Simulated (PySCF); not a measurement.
F3Sc, singlet, at a GFN2-xTB geometry (such geometries of metal compounds can be far from the true shape), with bond 3-1 at 1.8 times its length.

Here is a job for PySCF.
```python
from pyscf import gto, scf

mol = gto.Mole()
mol.atom = '''
    Sc    0.00000000   -0.00000000    0.00000000
    F    -1.49196408   -0.92465244    0.06317319
    F    -0.00173266    2.92320702   -1.20417205
    F     1.49292667   -0.69935146    0.60581128
'''
mol.basis = 'def2-sv(p)'
mol.verbose = 4
mol.build()

mf = scf.RHF(mol)
mf.kernel()
mo_i, mo_e, stable_i, stable_e = mf.stability(internal=True, external=True, return_status=True, nroots=6, tol=1e-6)
print('internally stable:', stable_i, ' externally stable:', stable_e)
if not stable_e:
    umf = mf.to_uhf() if not hasattr(mf, 'xc') else mf.to_uks()
    umf.scf_summary = {}
    umf.kernel(umf.make_rdm1(mo_e, umf.mo_occ))
```

Question: Estimate the HOMO-LUMO gap that HF/def2-SV(P) run with PySCF returns for this input.

Answer: 9.06 eV

Question: Predict the total energy from HF/def2-SV(P).

Answer: -1057.8103 Eh

Question: Give the HOMO energy at the level HF/def2-SV(P).

Answer: -10.23 eV

Question: Estimate the Mulliken (on the basis functions themselves) charges in atom order that HF/def2-SV(P) returns for this input.

Answer: Sc1 1.94, F2 -0.59, F3 -0.75, F4 -0.59

Question: Give the number of basis functions at the level HF/def2-SV(P).

Answer: 66
